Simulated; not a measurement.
The numbers below are computed, except where a source is named.
Orbital eigenvalues (eV) of the rutherfordium ion Rf12+, [Rn] 5f6, at several levels of relativity; Dirac values are averaged over j with weights 2j + 1. Spin-unpolarised spherical Kohn-Sham, BLYP, point nucleus unless stated (finite: rms radius 5.9532 fm), a radial shooting solver on a logarithmic mesh with Libxc functionals. A level marked "c x" has the speed of light scaled by that factor and shares open shells by 2j + 1; other Dirac levels either fill j = l - 1/2 first or share by 2j + 1.

| shell | non-rel. | Dirac, 2j+1 shares | Dirac, low j first | Dirac, c x 100 | change of magnitude, last against first (%) |
|---|---|---|---|---|---|
| 3p | -5962.9 | -6749.7 | -6748.4 | -5962.9 | 0.00 |
| 3d | -5346.5 | -5310.9 | -5309.5 | -5346.5 | 0.00 |
| 4s | -1867.9 | -2450.9 | -2449.8 | -1868.0 | 0.00 |
| 4p | -1709.0 | -1922.2 | -1921.1 | -1709.0 | 0.00 |
| 4d | -1410.9 | -1393.6 | -1392.5 | -1410.9 | 0.00 |
| 4f | -993.33 | -924.89 | -923.78 | -993.33 | 0.00 |
| 5s | -597.24 | -759.44 | -758.55 | -597.25 | 0.00 |
| 5p | -529.58 | -582.38 | -581.60 | -529.59 | 0.00 |
| 5d | -407.45 | -397.10 | -396.44 | -407.44 | 0.00 |
| 5f | -253.42 | -234.84 | -234.33 | -253.42 | 0.00 |
| 6s | -236.40 | -278.89 | -278.62 | -236.40 | 0.00 |
| 6p | -211.00 | -223.30 | -223.10 | -211.00 | 0.00 |

Time and hardware: 4 timed runs behind this needed 0.1 to 0.15 s of wall time each, on one thread (processor not recorded).
